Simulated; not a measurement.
Reactions of `[Br][GaH][Br]`.

Computed with an electronic-structure code on PBE0-D4/def2-TZVP structures; ΔE is electronic, products minus reactants. CCSD(T)/CBS adds triple-zeta CCSD(T) − MP2 to the extrapolated MP2 energy (def2 sets, frozen cores). This one scheme is used for every species. Functionals use def2-TZVPP. def2 core potentials past Kr. For Br, Ga, Hf, I, In outer-core shells are correlated without core-valence functions, which leaves a few kJ/mol of doubt a bond. Scalar relativity is left out up to krypton. Each species was taken in one conformer, which may not be the lowest. Close contacts that the SMILES don't draw, and that count in the energies: Br···Al 2.72 Å in `[OH][AlH][CH2]Br`.

```
                                                                             reaction  PBE-D4 (kcal/mol)  CCSD(T)/CBS(def2) (kcal/mol)
                     `[Br][GaH][Br]` + `[SiH3]OCI` → `[SiH3][O][Ga]([Br])[Br]` + `CI`              -31.3                         -37.0
           `[Br][GaH][Br]` + `BC(C)(F)[SiH3]` → `[CH3][Ga]([Br])[Br]` + `BC(F)[SiH3]`               -8.8                         -10.7
`[Br][GaH][Br]` + `[F][Hf]([F])([F])[Br]` → `[F][GaH][Br]` + `[F][Hf]([F])([Br])[Br]`               15.4                          14.1
                           `[Br][GaH][Br]` + `COB(O)O` → `[OH][GaH][Br]` + `COB(O)Br`               24.6                          25.9
                          `[Br][GaH][Br]` + `OC(Cl)Cl` → `[Cl][GaH][Br]` + `OC(Cl)Br`                1.7                           1.8
      `[Br][GaH][Br]` + `OB(O[SiH3])O[SiH3]` → `[SiH3][O][GaH][Br]` + `OB(Br)O[SiH3]`               20.5                          20.7
        `[Br][GaH][Br]` + `C[N](C)[InH][OH]` → `C[N](C)[Ga]([Br])[Br]` + `[OH][InH2]`               -8.3                          -8.1
                         `[Br][GaH][Br]` + `NB1CS1` → `[NH2][Ga]([Br])[Br]` + `B1CS1`               18.1                          13.9
`[Br][GaH][Br]` + `[OH][AlH][CH2]O[SiH3]` → `[SiH3][O][GaH][Br]` + `[OH][AlH][CH2]Br`               -0.4                          -3.8
      `[Br][GaH][Br]` + `[OH][In]([SH])[Cl]` → `[Cl][Ga]([Br])[Br]` + `[OH][InH][SH]`                1.2                           1.8
```

Largest T1 diagnostic: 0.017, for `[OH][InH2]`.

Wall-clock times of runs on species here (4 to 13 atoms): PBE-D4/def2-TZVPP single point (30 runs), 0.65 to 5.5 s each on 2 to 4 threads, plus one NVIDIA H100 GPU for 3 of the runs; PBE0-D4/def2-TZVPP single point (30 runs), 0.6 to 12 s each on 2 to 4 threads, plus one NVIDIA H100 GPU for 3 of the runs; CCSD(T)/def2-TZVPP single point (30 runs), 2.1 s to 3 min each on 2 to 4 threads, plus one NVIDIA H100 GPU for 8 of the runs; PBE0-D4/def2-TZVP vibrational analysis (24 runs), 15 s to 3.1 min each on 2 to 4 threads, plus one NVIDIA H100 GPU for 5 of the runs. They ran on various AMD EPYC and Arm Neoverse processors (where recorded). Some hosts and some GPUs were shared, so the times are rough. The program was a development build.
